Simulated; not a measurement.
The rhenium ion Re2+, configuration [Xe] 4f14 5d5. Calculated with a radial shooting solver on a logarithmic mesh with Libxc functionals: Dirac Kohn-Sham, PBEsol, spin-unpolarised, spherical densities, finite nucleus; open shells fill j = l - 1/2 first; Fermi nuclear charge, rms radius 5.3698 fm.

Spin-orbit splittings of the eigenvalues, e(l+1/2) - e(l-1/2), with zeta = 2 splitting/(2l+1) and mean radii in bohr:

shell,occ.,splitting (eV),zeta (eV),<r> j=l-1/2,<r> j=l+1/2
2p,6,1439,959.2,0.06247,0.07055
3p,6,312.4,208.3,0.1870,0.2019
3d,10,67.84,27.14,0.1765,0.1811
4p,6,72.98,48.65,0.4451,0.4786
4d,10,13.49,5.394,0.4935,0.5049
4f,14,2.512,0.7178,0.5763,0.5852
5p,6,10.98,7.322,1.138,1.240
5d,5,0.9776,0.3910,1.754,1.811

Cost: the run behind this took 0.23 s (wall time) on one thread (processor not recorded).
